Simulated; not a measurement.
A set of 12 reactions (ligand exchange), with CCSD(T)/CBS values in kJ/mol:

```json
{"reaction": "`OCBBCl` + H₂S → `SBCl` + `BCO`", "ΔE": "-95.4"}
{"reaction": "`CC[SiH]([AlH2])S` + `N=C[SiH3]` → `[AlH2]/[N]=C\\[SiH3]` + `CC[SiH2]S`", "ΔE": "-70.3"}
{"reaction": "`BN(CC)[SiH2]Cl` + `F[Si](F)(S)Cl` → `F[Si](F)(Cl)S[SiH2]Cl` + `BNCC`", "ΔE": "-14.6"}
{"reaction": "`CC[SiH]([AlH2])S` + `BBO` → `BB[O][AlH2]` + `CC[SiH2]S`", "ΔE": "-127.2"}
{"reaction": "`N[SiH2][SiH2]Cl` + `N[Si](O)(F)F` → `N[SiH2]O[Si](N)(F)F` + `[SiH3]Cl`", "ΔE": "-133.8"}
{"reaction": "`C=[C]([AlH2])[SiH2]S` + NH₃ → `[NH2][AlH2]` + `C=C[SiH2]S`", "ΔE": "-67.3"}
{"reaction": "`COC(=N)[SiH2]F` + `BNC` → `BN(C)[SiH2]F` + `COC=N`", "ΔE": "-61.8"}
{"reaction": "`O[SiH2][GeH2][F]` + `OBF` → `O[SiH2]OBF` + `[F][GeH3]`", "ΔE": "-99.8"}
{"reaction": "`BCl` + `BNC` → `BN(B)C` + HCl", "ΔE": "-2.6"}
{"reaction": "`CB(N)F` + `C[SeH]` → `C[Se]B(C)F` + NH₃", "ΔE": "52.3"}
{"reaction": "`B[C](=C)[AlH][F]` + `N=C=O` → `BN=C=O` + `C=[CH][AlH][F]`", "ΔE": "-91.8"}
{"reaction": "`[AsH2]CB1CC1` + NH₃ → `N[AsH2]` + `CB1CC1`", "ΔE": "35.7"}
```

Computed with an electronic-structure code on PBE0-D4/def2-TZVP structures; ΔE is electronic, products minus reactants. CCSD(T)/CBS is the MP2 limit (def2-TZVPP, def2-QZVPP) plus CCSD(T) − MP2 in def2-TZVPP, frozen cores. This one scheme is used for every species. Functionals use def2-TZVPP. B3LYP here is the variant with VWN-RPA as its local correlation; programs differ in this. For As, Ge, Se outer-core shells are correlated without core-valence functions, which leaves a few kJ/mol of doubt a bond. Scalar relativity is left out up to krypton. One conformer a species, not always the lowest. Close contacts that the SMILES don't draw, and that count in the energies: B···O 1.69 Å in `OCBBCl`; O···B 1.68 Å in `BCO`; S···Al 2.51 Å in `CC[SiH]([AlH2])S`; S···Al 2.57 Å in `C=[C]([AlH2])[SiH2]S`.

(1) Give the mean, mean absolute and largest difference (level minus CCSD(T)/CBS, kJ/mol) for: PBE-D4, r2SCAN-D4, B3LYP-D4, ωB97X-V, PBE, r2SCAN, PBE0, B3LYP, MP2/def2-TZVPP, SCS-MP2/def2-TZVPP, CCSD/def2-TZVPP, HF/def2-QZVPP, MP2/def2-QZVPP, CCSD/CBS(def2). (Estimate.)

The largest T1 diagnostic in the set is 0.018, for `N=C=O` (customary mark 0.02).

CCSD(T)/CBS is a level of theory with its own doubt, and the functionals carry their triple-zeta basis error, so these figures describe this set and don't rank the functionals.

Answers

(1) The program gave:
```
             level   mean  mean absolute  largest
            PBE-D4   10.2           13.3     32.4
         r2SCAN-D4    2.3            5.4     10.0
          B3LYP-D4   -1.4            4.6     -9.7
           ωB97X-V    0.1            3.1    -12.5
               PBE    9.1           13.1     28.4
            r2SCAN    2.0            5.6      9.0
              PBE0    5.9            9.7     19.9
             B3LYP   -3.2            8.8    -16.9
    MP2/def2-TZVPP   -2.7            4.1     -8.0
SCS-MP2/def2-TZVPP   -4.7            6.1    -12.4
   CCSD/def2-TZVPP   -1.8            4.2      7.0
     HF/def2-QZVPP  -15.4           21.1    -45.9
    MP2/def2-QZVPP   -3.3            4.2     -7.8
    CCSD/CBS(def2)   -2.2            3.4     -7.7
```

Wall-clock times of runs on species here (2 to 15 atoms): PBE-D4/def2-TZVPP single point (43 runs), 0.2 to 7 s each on 2 to 4 threads, plus one NVIDIA H100 GPU for 4 of the runs; B3LYP-D4/def2-TZVPP single point (43 runs), 0.25 to 11 s each on 2 to 4 threads, plus one NVIDIA H100 GPU for 4 of the runs; wB97X-V/def2-TZVPP single point (43 runs), 0.45 to 15 s each on 2 to 4 threads, plus one NVIDIA H100 GPU for 4 of the runs; MP2/def2-QZVPP single point (33 runs), 4.2 to 51 s each on 2 to 4 threads, plus one NVIDIA H100 GPU for 4 of the runs; PBE0-D4/def2-TZVP relaxation (43 runs), 0.6 s to 1.7 min each on 2 to 4 threads, plus one NVIDIA H100 GPU for 4 of the runs; PBE0-D4/def2-TZVP vibrational analysis (34 runs), 1.5 s to 5.4 min each on 2 to 4 threads. They ran on various AMD EPYC, Arm Neoverse and Intel Xeon processors (where recorded). Some hosts and some GPUs were shared, and the program was a development build.
